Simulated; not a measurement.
All-electron atom: neutral beryllium in [He] 2s2. Method: scalar-relativistic Kohn-Sham, r2SCAN, spin-unpolarised, spherical densities, finite nucleus; meta-GGA in the generalised Kohn-Sham scheme; Fermi nuclear charge, rms radius 2.519 fm; computed with a radial shooting solver on a logarithmic mesh with Libxc functionals.

Normalised radial functions P(r) = r R(r), r in bohr:

r,1s,2s
0.01709,0.2348,0.0455
0.02354,0.3151,0.0611
0.03216,0.4159,0.0806
0.04394,0.5421,0.1049
0.06003,0.6947,0.1341
0.08266,0.8748,0.1681
0.1129,1.0611,0.2020
0.1543,1.2342,0.2306
0.2125,1.3595,0.2438
0.2903,1.3850,0.2266
0.3965,1.2780,0.1640
0.5417,1.0340,0.0452
0.746,0.6932,-0.1293
1.019,0.3697,-0.3377
1.392,0.1456,-0.5285
1.918,0.0391,-0.6313
2.62,0.0062,-0.5901
3.579,0.0005,-0.4257
4.889,0.0000,-0.2243
6.733,0.0000,-0.0768
9.198,0.0000,-0.0163

1s: eigenvalue -108.64 eV, 0 radial nodes, <r> = 0.418 bohr, 90 % of the charge inside 0.753 bohr. 2s: eigenvalue -5.747 eV, 1 radial node at r = 0.594 bohr, <r> = 2.62 bohr, 90 % of the charge inside 4.15 bohr.

Run time: the calculation behind this needed 0.03 s of wall time on one thread (processor not recorded).
